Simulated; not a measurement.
Values are calculated unless marked as measured or tabulated.
Th4+, 86 electrons, occupied as [Rn]. Level of theory: scalar-relativistic Kohn-Sham, PBEsol, spin-unpolarised, spherical densities, finite nucleus; Fermi nuclear charge, rms radius 5.7848 fm (a radial shooting solver on a logarithmic mesh with Libxc functionals).

Radial electron density D(r) = 4 pi r^2 rho(r):

| r (bohr) | D(r) (e/bohr) |
|---|---|
| 0.003075 | 73.34 |
| 0.004201 | 95.58 |
| 0.005694 | 115.4 |
| 0.007779 | 127.7 |
| 0.01063 | 127.2 |
| 0.01452 | 117.5 |
| 0.01968 | 114.8 |
| 0.02688 | 135.6 |
| 0.03672 | 168.5 |
| 0.05017 | 170.9 |
| 0.06799 | 143.4 |
| 0.09289 | 148.4 |
| 0.1269 | 167.5 |
| 0.1734 | 122.6 |
| 0.235 | 103.7 |
| 0.321 | 118.0 |
| 0.4385 | 70.70 |
| 0.5943 | 39.69 |
| 0.8119 | 30.82 |
| 1.109 | 15.76 |
| 1.515 | 9.001 |
| 2.054 | 4.523 |
| 2.806 | 0.9269 |
| 3.833 | 0.05743 |
| 5.237 | 0.0007327 |

D(r) has 4 maxima, at r = 0.00898, 0.0438, 0.122, 0.304 bohr, and minima at 0.0179, 0.0773, 0.217 bohr, inside which lie 1.84, 10.88, 30.17 electrons.

Time and hardware: the run behind this took 0.28 s (wall time) on one thread (processor not recorded).
